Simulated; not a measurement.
Cost and result for the atomization energy of C2H5GeNO, SMILES `[OH][GeH2][C]1=CN1` (10 atoms, 10 bonds).

```xyz
10

O     2.0535    0.9908   -0.5349
Ge    0.5060    0.4071   -1.1898
C    -0.6256   -0.1119    0.2604
C    -1.6807   -0.2426    0.9704
N    -0.6530   -1.2157    1.3475
H     2.6137    0.2759   -0.2250
H    -0.1020    1.5993   -1.9295
H     0.7520   -0.8209   -2.0826
H    -2.7066   -0.0343    1.2196
H    -0.1574   -0.8476    2.1639
```

The species carries charge 0 and has multiplicity 1. Correlated methods include outer-core shells of Ge, which these sets cover unevenly. Scalar relativity is left out up to krypton. Geometry: relaxed with PBE0-D4/def2-TZVP. It is one conformer, not always the lowest. Program: an electronic-structure code. All runs use 4 threads of an Arm Neoverse V1 on a shared host. Times are those of one run each, without the atoms' runs, and a repeat can differ threefold. Electronic energies, without spin–orbit coupling; frozen cores. CCSD(T)/CBS adds CCSD(T) − MP2 in def2-TZVPP to the MP2 limit, and its time is that of the two runs behind it. T1 = 0.012; the RHF reference is unstable towards UHF. With those shells the extrapolation isn't a true limit. B3LYP takes the VWN-RPA correlation (the form of Gaussian; ORCA's B3LYP/G).

CCSD(T)/CBS is a level of theory with its own doubt, some kJ/mol a heavy atom from the limit and from the frozen cores, so smaller differences don't rank the functionals.

```
                             level  functions  wall time  atomization (kJ/mol)  difference from CCSD(T)/CBS  per bond
   PBE-D4/def2-TZVPP (with forces)        242      2.5 s                3651.3                        110.6      11.1
                PBE0-D4/def2-TZVPP        242      3.1 s                3538.4                         -2.3      -0.2
 B3LYP-D4/def2-TZVPP (with forces)        242      4.7 s                3520.9                        -19.8      -2.0
r2SCAN-D4/def2-TZVPP (with forces)        242        5 s                3534.8                         -5.9      -0.6
                 B2PLYP/def2-TZVPP        242        6 s                3492.0                        -48.7      -4.9
                ωB97X-V/def2-TZVPP        242        8 s                3548.3                          7.6       0.8
  ωB97M-V/def2-TZVPP (with forces)        242       12 s                3533.8                         -6.9      -0.7
                    MP2/def2-QZVPP        467       28 s                3583.5                         42.8       4.3
                CCSD(T)/def2-TZVPP        242    3.6 min                3435.6                       -105.1     -10.5
                 CCSD(T)/CBS(def2)          –    4.1 min                3540.7                          0.0       0.0
```

In def2-TZVPP, CCSD(T) changes the Hartree–Fock value by +1138.6 kJ/mol (the triples alone add +80.1 kJ/mol) and MP2 changes it by +1224.4 kJ/mol; breaking electron pairs costs correlation energy, which Hartree–Fock lacks. From PBE to PBE0 (25 % exact exchange), in def2-TZVPP and without D4, the atomization energy moves by −110.0 kJ/mol: exact exchange takes away binding that semilocal exchange gives to molecules. The D4 term adds +30.7 kJ/mol with B3LYP and +16.1 kJ/mol with PBE0; it sums over pairs of atoms, weighted by their polarisabilities, and B3LYP, whose exchange is more repulsive, gets the larger term.

For some Ge, Se and Sn compounds the MP2-based and the directly extrapolated limit differ by 10 to 25 kJ/mol.
